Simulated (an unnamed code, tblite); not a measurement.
Forces on Cu(CO)(OH) (CHCuO2) at its PBE0-D4/def2-TZVP geometry. Total charge 0; singlet.

The xTB rows come from tblite.

GFN1-xTB (tblite), largest force 1.13 eV/Å:

```xyz
5
positions Å, forces eV/Å
Cu   -0.134    0.112    0.079   -0.706    0.118    0.341
C     1.481    0.377   -0.617   -0.584   -0.040    0.260
O     2.505    0.528   -1.062    1.027    0.147   -0.446
O    -1.743   -0.066    0.786    0.692   -0.446   -0.386
H    -2.109   -0.951    0.815   -0.429    0.221    0.231
```

GFN2-xTB (tblite), largest force 1.87 eV/Å:

```
Cu -0.255 0.049 0.124
C -1.701 -0.278 0.734
O 1.126 0.174 -0.487
O 0.866 -0.004 -0.396
H -0.036 0.059 0.026
```

PBE-D4/def2-TZVP (unnamed code), largest force 2.41 eV/Å:

```
Cu 0.236 0.008 -0.107
C -2.190 -0.298 0.954
O 1.982 0.275 -0.862
O 0.177 0.581 0.010
H -0.205 -0.567 0.005
```

Run times: 3 timed runs behind this (inputs of 5 atoms) took up to 3 s of wall time each, on 1 to 4 threads of Intel Xeon at 2.5 GHz. The hosts were shared, and the unnamed code was a development build.
